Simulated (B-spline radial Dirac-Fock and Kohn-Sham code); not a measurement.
**Auger parameter of francium: the K level and its strongest K-LL line**

Model: Dirac-Fock energy differences between relaxed states, corrected for Breit and QED terms. Program: a radial atomic solver. The modified Auger parameter α′ is the binding energy plus the kinetic energy of the Auger electron; it does not depend on the energy zero. For free ions it tends to fall with charge, since less charge screens the final holes.

| species | configuration | binding 1s (eV) | Auger line | kinetic (eV) | α′ (eV) |
| --- | --- | --- | --- | --- | --- |
| Fr | [Rn] 7s1 | 101130.7 | L2L3 J=2 | 67873.9 | 169004.6 |
| Fr | [Rn] 7p1 | 101132.1 | L2L3 J=2 | 67872.7 | 169004.8 |
| Fr⁺ | [Xe] 4f14 5d10 6s2 6p6 | 101136.5 | L2L3 J=2 | 67866.9 | 169003.4 |
| Fr⁺ (Watson 1.6 Å) | [Xe] 4f14 5d10 6s2 6p6 | 101128.2 | L2L3 J=2 | 67875.6 | 169003.8 |
| Fr⁺ (Watson 1.8 Å) | [Xe] 4f14 5d10 6s2 6p6 | 101128.9 | L2L3 J=2 | 67874.8 | 169003.6 |
| Fr²⁺ | [Xe] 4f14 5d10 6s2 6p5 | 101148.3 | L2L3 J=2 | 67854.1 | 169002.4 |
| Fr³⁺ | [Xe] 4f14 5d10 6s2 6p4 | 101161.1 | L2L3 J=2 | 67840.5 | 169001.6 |
| Fr⁴⁺ | [Xe] 4f14 5d10 6s2 6p3 | 101174.6 | L2L3 J=2 | 67826.3 | 169000.9 |
| Fr⁵⁺ | [Xe] 4f14 5d10 6s2 6p2 | 101188.9 | L2L3 J=2 | 67811.3 | 169000.2 |
| Fr⁶⁺ | [Xe] 4f14 5d10 6s2 6p1 | 101204.0 | L2L3 J=2 | 67795.7 | 168999.7 |
| Fr⁷⁺ | [Xe] 4f14 5d10 6s2 | 101219.7 | L2L3 J=2 | 67779.5 | 168999.3 |

Values without a named source are computed, but for edge energies of neutral atoms, which are taken from tables.

Timing: 6 of the runs behind this took 44 s to 1.7 min of wall time each (median 66 s), on one thread of various Arm Neoverse and Intel Xeon processors. The hosts were shared with other jobs, which can slow a run.
